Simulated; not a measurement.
Reactions of `[CH3][Mg][NH2]`.

Calculated with an electronic-structure code (gas phase, PBE0-D4/def2-TZVP geometries, no zero-point term in ΔE). CCSD(T)/CBS is the MP2 limit (def2-TZVPP, def2-QZVPP) plus CCSD(T) − MP2 in def2-TZVPP, frozen cores. This one scheme is used for every species. DFT in def2-TZVPP. For Br, Mg outer-core shells are correlated without core-valence functions, which leaves a few kJ/mol of doubt a bond. Scalar relativity is left out up to krypton. Each species was taken in one conformer, which may not be the lowest.

```tsv
reaction	HF/CBS(def2) (kcal/mol)	PBE0-D4 (kcal/mol)	CCSD/CBS(def2) (kcal/mol)	CCSD(T)/CBS(def2) (kcal/mol)
`[CH3][Mg][NH2]` + `N[SiH](N)O[SiH3]` → `[NH2][Mg][O][SiH3]` + `C[SiH](N)N`	-8.4	-7.9	-8.7	-8.4
`[CH3][Mg][NH2]` + HBr → `[CH3][Mg][Br]` + NH₃	-43.9	-39.5	-38.6	-38.1
`[CH3][Mg][NH2]` + HCl → `[CH3][Mg][Cl]` + NH₃	-40.9	-37.1	-36.3	-35.8
`[CH3][Mg][NH2]` + NH₃ → `[NH2][Mg][NH2]` + CH₄	-19.7	-16.8	-17.7	-17.3
`[CH3][Mg][NH2]` + `[SiH3]N[SiH3]` → `[NH2][Mg][N]([SiH3])[SiH3]` + CH₄	-28.3	-26.8	-28.1	-28.3
`[CH3][Mg][NH2]` + `[AlH2][SiH3]` → `[CH3][AlH][SiH3]` + `[NH2][MgH]`	-4.4	-4.6	-2.6	-2.5
`[CH3][Mg][NH2]` + `[Cl][Al]([Cl])[Br]` → `[CH3][Mg][Br]` + `[NH2][Al]([Cl])[Cl]`	-29.4	-24.7	-24.1	-23.5
`[CH3][Mg][NH2]` + `O[SiH]1CN1` → `[NH2][Mg][OH]` + `C[SiH]1CN1`	-5.7	-6.6	-6.5	-6.4
`[CH3][Mg][NH2]` + H₂ → `[CH3][MgH]` + NH₃	4.3	7.2	9.7	10.5
`[CH3][Mg][NH2]` + H₂ → `[NH2][MgH]` + CH₄	-16.1	-10.4	-9.1	-8.0
```

Largest T1 diagnostic: 0.012, for `[AlH2][SiH3]`.

Wall times of runs on species here (2 to 13 atoms): PBE0-D4/def2-TZVPP single point (23 runs), 0.05 to 23 s each on 2 to 4 threads, plus one NVIDIA H100 GPU for one of the runs; PBE0-D4/def2-TZVP vibrational analysis (22 runs), 0.15 s to 4.4 min each on 2 to 4 threads, plus one NVIDIA H100 GPU for one of the runs. They ran on various AMD EPYC and Arm Neoverse processors (where recorded). Some hosts and some GPUs were shared, so the times are rough. The program was a development build.
